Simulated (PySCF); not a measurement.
F₂Zn, triplet, at a GFN2-xTB geometry (such geometries of metal compounds can be far from the true shape) (a higher spin typed on purpose: for a closed-shell molecule this is an excited state); TPSS/cc-pVDZ run with PySCF.

This input is right and runs as meant.

The PySCF input:
```python
from pyscf import gto, scf, dft

mol = gto.M(
    atom='''
Zn
F  1 2.001126
F  1 2.001126 2 66.842011
''',
    basis='cc-pvdz',
    spin=2,
    verbose=3,
)

mf = dft.UKS(mol)
mf.xc = 'tpss'
mf.kernel()
mf.analyze()
```

It converges to -1979.06351 Eh.

Edit:
```diff
     spin=2,
+    max_memory=4,
 )
```

What does the program do after this edit?

max_memory was typed in GB, but PySCF reads MB. The program accepts it and gives the same energy as the correct input, -1979.06351 Eh, so here the slip does no harm.

Edit:
```diff
     basis='cc-pvdz',
-    spin=2,
 )
```

What does the program do after this edit?

spin was left out for an open shell. The run doesn't converge: `SCF not converged.`.

Edit:
```diff
     basis='cc-pvdz',
-    spin=2,
+    spin=3,
 )
```

What happens when this is run?

spin was given the multiplicity 2S+1, but PySCF reads 2S. The run stops with an error: `RuntimeError: Electron number 48 and spin 3 are not consistent`.
